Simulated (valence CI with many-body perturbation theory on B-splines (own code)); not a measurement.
# Fl CIX in three bases

Calculated by configuration interaction combined with many-body perturbation theory (CI+MBPT): four valence electrons over a frozen Dirac-Fock core [He], a basis of 9 s, 9 p, 8 d, 6 f, 3 g, 1 h functions for each j, with the one-electron correlation potential Σ1 (screened to all orders), the two-electron term Σ2, the three-electron term Σ3, Breit, model QED; selected single and double excitations, second order for the rest, scaled by the run's own slope (own B-spline code, finite nucleus).

No measured spectrum was set against this ion. As an estimate, large intervals hold to a few tenths of a per cent, small ones and those within an open d or f shell to about a per cent. The start configuration was taken from a lighter ion of the sequence.

The reference run has the lowest level (2s^2 2p1/2^2) J=0 and an ionisation energy of 55273.6 eV. Its largest variational space holds 19998 state functions.

Levels are named by their leading jj configuration (3d3/2^4 stands for four electrons in 3d with j = 3/2), which in mixed levels can hold well under half, so a name can repeat and another be missing. Letters in brackets count levels of one name in rising energy.

Changed runs:
A. basis 6 s, 6 p, 5 d, 3 f, 1 g
B. basis 5 s, 5 p, 4 d, 2 f

Excitation energies of the reference run in eV, and shifts in cm⁻¹:

| Level | Reference | A | B |
| --- | --- | --- | --- |
| (2s^2 2p1/2 2p3/2) J=1 | 12425 | +2074 | +2335 |
| (2s^2 2p1/2 2p3/2) J=2 | 12432 | +2474 | +3070 |
| (2s 2p1/2^2 2p3/2) J=2 | 12947 | +1811 | +1399 |
| (2s 2p1/2^2 2p3/2) J=1 | 13119 | +1753 | +1491 |
| (2s^2 2p3/2^2) J=2 | 25006 | +3336 | +3608 |
| (2s^2 2p3/2^2) J=0 | 25131 | +3047 | +3356 |
| (2s 2p1/2 2p3/2^2) J=2 [a] | 25363 | +2857 | +2395 |
| (2s 2p1/2 2p3/2^2) J=3 | 25396 | +4158 | +4244 |
| (2s 2p1/2 2p3/2^2) J=0 | 25566 | +2295 | +1909 |
| (2s 2p1/2 2p3/2^2) J=2 [b] | 25597 | +3678 | +3894 |
| (2s 2p1/2 2p3/2^2) J=1 [a] | 25602 | +3626 | +3556 |
| (2s 2p1/2 2p3/2^2) J=1 [b] | 25604 | +3591 | +3448 |
| Ionisation energy (eV) | 55273.6 | +0.32 | +0.31 |

Timing: 3 timed runs behind this needed 4.4 to 15 s of wall time each, on one thread of Arm Neoverse V2. The hosts were shared with other jobs.
